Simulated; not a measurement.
Reactions of `[OH][GeH2][CH2][SiH](O)F`.

Isolated molecules relaxed with PBE0-D4/def2-TZVP; ΔE leaves out vibrations. CBS: MP2 limit from def2 TZ/QZ plus the TZ coupled-cluster correction, frozen cores. This one scheme is used for every species, atoms too. Functionals use def2-TZVPP. B3LYP here is the variant with VWN-RPA as its local correlation; programs differ in this. Open shells (•) are unrestricted, without spin–orbit coupling. Spin–orbit coupling would lower the free atoms: a little for C, F, O, Si; clearly for Ge. For Ge outer-core shells are correlated without core-valence functions, so the limit isn't a true one: a few kJ/mol of doubt a bond, and 10 to 20 or more in all where bonds break to atoms. Scalar relativity is left out up to krypton. Each species was taken in one conformer, which may not be the lowest.

```csv
reaction,CCSD(T)/CBS(def2) (eV)
`[OH][GeH2][CH2][SiH](O)F` + `O[SiH2]N[SiH3]` → `O[SiH2]N[SiH](O)F` + `[OH][GeH2][CH2][SiH3]`,0.03
`[OH][GeH2][CH2][SiH](O)F` → `[CH2]` (triplet) + `[OH][GeH2][SiH](O)F`,5.32
`[OH][GeH2][CH2][SiH](O)F` + HCl → `[OH][GeH2][CH2][SiH](O)Cl` + H–F,?
`[OH][GeH2][CH2][SiH](O)F` + HCl → `O[SiH](F)CCl` + `[OH][GeH3]`,?
`[OH][GeH2][CH2][SiH](O)F` → `[CH2][GeH2][OH]`• + `O[SiH]F`•,4.63
`[OH][GeH2][CH2][SiH](O)F` → C• + F• + Ge• + 7 H• + 2 O• + Si•,49.85
`[OH][GeH2][CH2][SiH](O)F` + `O[SiH](F)N[SiH3]` → `[OH][GeH2][NH][SiH3]` + `O[Si@H](F)C[Si@H](O)F`,0.48
`[OH][GeH2][CH2][SiH](O)F` → `[OH][GeH]` + `C[SiH](O)F`,1.26
`[OH][GeH2][CH2][SiH](O)F` + `[SiH3]N[SiH3]` → `O[SiH](F)N[SiH3]` + `[OH][GeH2][CH2][SiH3]`,0.02
`[OH][GeH2][CH2][SiH](O)F` + NH₃ → `N[CH2][GeH2][OH]` + `O[SiH2]F`,?
```

Question: Fill in the missing values. (Best estimate.)

Answer: The calculation gave: `[OH][GeH2][CH2][SiH](O)F` + HCl → `[OH][GeH2][CH2][SiH](O)Cl` + H–F: +0.52 eV; `[OH][GeH2][CH2][SiH](O)F` + HCl → `O[SiH](F)CCl` + `[OH][GeH3]`: +1.06 eV; `[OH][GeH2][CH2][SiH](O)F` + NH₃ → `N[CH2][GeH2][OH]` + `O[SiH2]F`: +1.39 eV.

Largest T1 diagnostic: 0.016, for `[OH][GeH]`.

Wall times of runs on species here (2 to 13 atoms): PBE0-D4/def2-TZVPP single point (22 runs), 0.15 to 14 s each on 2 to 4 threads, plus one NVIDIA H100 GPU for 4 of the runs; PBE0-D4/def2-TZVP vibrational analysis (14 runs), 1.2 s to 2.8 min each on 2 to 4 threads. They ran on various AMD EPYC, Arm Neoverse and Intel Xeon processors (where recorded). Some hosts and some GPUs were shared, so the times are rough. The program was a development build.
